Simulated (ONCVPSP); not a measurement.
Cutoff test, nitrogen (N), ONCV

N, optimised norm-conserving Vanderbilt (ONCV), made with ONCVPSP 4.0.1 (PBE, scalar-relativistic). Core [He], reference 2s1 2p4. Waves: 2s: rc 1.00 bohr, ncon 4, nbas 8, qcut 6.1 1/bohr, 1 projector; 2p: rc 1.65 bohr, ncon 3, nbas 7, qcut 10.6 1/bohr, 1 projector; d scattering state at 0.18 Ha: rc 1.25 bohr, ncon 4, nbas 8, qcut 5.4 1/bohr, 1 projector. Local part: polynomial inside 0.65 bohr (lpopt 5, dvloc0 0 Ha). Core correction: Teter function fitted to the true core (icmod 2), fcfact 0.15.

**Question.** For each optimised wave give the share of its norm inside rc, the residual kinetic energy above qcut (Ha) and the cutoffs (Ha) for errors of 10, 1, 0.1 and 0.01 mHa per electron.

**Answer.**

| wave | norm inside rc | residual KE | 10 mHa | 1 mHa | 0.1 mHa | 0.01 mHa |
| --- | --- | --- | --- | --- | --- | --- |
| 2s | 0.333 | 4.8e-03 | 15.4 | 68.0 | 162.9 | 189.1 |
| 2p | 0.672 | 4.6e-10 | 20.0 | 27.5 | 33.8 | 39.4 |
| d projector 1 | 0.001 | 9.2e-06 | 0.7 | 2.4 | 7.0 | 14.2 |

The occupied waves need 68 Ha and 163 Ha for 1 and 0.1 mHa. Rows with under 1 % of the norm inside rc give no meaningful cutoff. Its largest configuration-test error is +974 meV.

Timing: the ONCVPSP run behind this needed 2.1 s of wall time on one thread (processor not recorded).
